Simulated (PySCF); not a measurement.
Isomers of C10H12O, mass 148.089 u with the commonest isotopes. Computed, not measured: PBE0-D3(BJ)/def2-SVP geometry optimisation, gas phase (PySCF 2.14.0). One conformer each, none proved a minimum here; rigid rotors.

**Question.** Order these by radius of gyration √(Σ m r²/M), smallest first.
A. `[CH2:1]=[C:2]([c:3]1[cH:4][cH:5][cH:6][cH:7][cH:8]1)[C@H:9]([CH3:10])[OH:11]` with C1–C2–C3–C4 -43°, C1–C2–C9–C10 125°, C2–C9–O11–H 70°
B. `[CH3:1][CH2:2][CH2:3][c:4]1[cH:5][cH:6][c:7]([CH:8]=[O:9])[cH:10][cH:11]1` with C1–C2–C3–C4 -64°, C2–C3–C4–C5 99°, C6–C7–C8–O9 180°
C. `[CH3:1][O:2][c:3]1[c:4]([CH3:5])[cH:6][cH:7][c:8]2[c:9]1[CH2:10][CH2:11]2` with C1–O2–C3–C4 -179°
D. `[CH3:1][CH2:2][CH2:3][C:4](=[O:5])[c:6]1[cH:7][cH:8][cH:9][cH:10][cH:11]1` with C1–C2–C3–C4 180°, C2–C3–C4–O5 0°, C3–C4–C6–C7 -179°

**Answer.** C (2.262 Å), A (2.453 Å), B (2.663 Å), D (2.717 Å).

**Question.** Order these by rotational constant C, smallest first.
A. `[CH3:1][CH2:2][CH2:3][C:4](=[O:5])[c:6]1[cH:7][cH:8][cH:9][cH:10][cH:11]1` with C1–C2–C3–C4 180°, C2–C3–C4–O5 0°, C3–C4–C6–C7 -179°
B. `[CH3:1][CH2:2][CH2:3][c:4]1[cH:5][cH:6][c:7]([CH:8]=[O:9])[cH:10][cH:11]1` with C1–C2–C3–C4 -64°, C2–C3–C4–C5 99°, C6–C7–C8–O9 180° (4-propylbenzaldehyde)
C. `[CH2:1]=[C:2]([c:3]1[cH:4][cH:5][cH:6][cH:7][cH:8]1)[C@H:9]([CH3:10])[OH:11]` with C1–C2–C3–C4 -43°, C1–C2–C9–C10 125°, C2–C9–O11–H 70°
D. `[CH3:1][O:2][c:3]1[c:4]([CH3:5])[cH:6][cH:7][c:8]2[c:9]1[CH2:10][CH2:11]2` with C1–O2–C3–C4 -179°

**Answer.** A (464.3 MHz), B (512.3 MHz), C (608.2 MHz), D (672.7 MHz).

**Question.** Order these by out-of-plane moment Σ m c² = (Ia + Ib − Ic)/2, smallest first.
A. `[CH3:1][CH:2]([CH3:3])[c:4]1[cH:5][cH:6][c:7]([CH:8]=[O:9])[cH:10][cH:11]1` with C1–C2–C4–C5 63°, C6–C7–C8–O9 180°
B. `[CH3:1][CH2:2][CH2:3][C:4](=[O:5])[c:6]1[cH:7][cH:8][cH:9][cH:10][cH:11]1` with C1–C2–C3–C4 180°, C2–C3–C4–O5 0°, C3–C4–C6–C7 -179°
C. `[CH3:1][O:2][c:3]1[c:4]([CH3:5])[cH:6][cH:7][c:8]2[c:9]1[CH2:10][CH2:11]2` with C1–O2–C3–C4 -179°
D. `[CH2:1]=[C:2]([c:3]1[cH:4][cH:5][cH:6][cH:7][cH:8]1)[C@H:9]([CH3:10])[OH:11]` with C1–C2–C3–C4 -43°, C1–C2–C9–C10 125°, C2–C9–O11–H 70°
E. `[CH3:1][CH2:2][CH2:3][c:4]1[cH:5][cH:6][c:7]([CH:8]=[O:9])[cH:10][cH:11]1` with C1–C2–C3–C4 -64°, C2–C3–C4–C5 99°, C6–C7–C8–O9 180° (4-propylbenzaldehyde)

**Answer.** B (4.69 u·Å²), C (6.40 u·Å²), A (54.60 u·Å²), D (60.08 u·Å²), E (63.60 u·Å²).

```csv
SMILES,point group,Ia (u·Å²),Ib (u·Å²),Ic (u·Å²),κ,μa (D),μb (D),μc (D)
C=C(c1ccccc1)[C@H](C)O,C1,212.90,738.23,830.98,-0.91,0.89,0.02,1.29
COc1c(C)ccc2c1CC2,Cs,338.49,425.60,751.29,0.25,0.66,1.53,0.02
CCCC(=O)c1ccccc1,Cs,174.09,923.72,1088.43,-0.93,1.08,2.50,0.01
CCCc1ccc(C=O)cc1,C1,177.63,936.08,986.52,-0.98,3.46,1.09,0.75
CC(C)c1ccc(C=O)cc1,Cs,158.57,936.02,985.39,-0.98,3.62,1.12,0.00
```

Run times: 5 timed runs behind this (PBE0-D3(BJ)/def2-SVP geometry optimisation; inputs of 23 atoms) needed 2.3 to 3.6 min of wall time each (median 3.3 min), on one thread of Arm Neoverse V1 or Intel Xeon Platinum 8488C (where recorded). Some hosts were shared with other jobs.
